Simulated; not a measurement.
Reaction (homolysis of the I–In bond): `C#[C][In]([CH3])[I]` → I• + `C#[C][In][CH3]`•

Calculated with an electronic-structure code (gas phase, PBE0-D4/def2-TZVP geometries, no zero-point term in ΔE). CCSD(T)/CBS adds triple-zeta CCSD(T) − MP2 to the extrapolated MP2 energy (def2 sets, frozen cores). Functionals use def2-TZVPP. Open shells (•) are unrestricted, without spin–orbit coupling. Spin–orbit coupling would lower the free atoms: strongly for I. Elements past krypton have def2 core potentials. For I, In outer-core shells are correlated without core-valence functions, so the limit isn't a true one: a few kJ/mol of doubt a bond, and 10 to 20 or more in all where bonds break to atoms.

```csv
level,ΔE (kcal/mol)
ωB97X-V,79.3
r2SCANh,75.9
BHLYP,71.9
HF/def2-TZVPP,56.4
```

Task: What does CCSD(T)/CBS give? (Best estimate.)

Result: Computed: +83.2 kcal/mol. The listed levels differ from it by -3.9, -7.3, -11.3, -26.8 kcal/mol.

Largest T1 diagnostic among the species: 0.016.

From PBE to PBE0 (25 % exact exchange), in def2-TZVPP and without D4, ΔE moves by +0.9 kcal/mol. Leaving LDA and LC-ωPBE aside and taking each functional with its dispersion term where it has one, the values, not all of them listed here, spread over 9.1 kcal/mol, from BLYP-D4 to PBE-QIDH. LDA lies +13.0 kcal/mol from PBE without D4, its usual overbinding. At CCSD(T), def2-SVP lies −10.1 kcal/mol from the extrapolated value and def2-TZVPP −5.9 kcal/mol: correlation converges slowly with the basis, and small sets miss more of it in the bonded molecule than in its fragments.

CCSD(T)/CBS has its own doubt, a few kJ/mol and more with outer-core shells, so smaller differences from it don't rank the levels.

Wall times of runs on species here (8 to 9 atoms): BLYP-D4/def2-TZVPP single point (2 runs), 2.6 to 2.9 s each; LC-wPBE/def2-TZVPP single point (2 runs), 3.1 to 4.3 s each; wB97X-V/def2-TZVPP single point (2 runs), 9.5 to 10 s each; CCSD(T)/def2-SVP single point (2 runs), 14 s each; PBE0-D4/def2-TZVP vibrational analysis (2 runs), 1.8 to 2.9 min each; CCSD(T)/def2-TZVPP single point (2 runs), 6.4 to 12 min each. They ran on 4 threads of Arm Neoverse V2 (where recorded). Some hosts were shared, so the times are rough. The program was a development build.
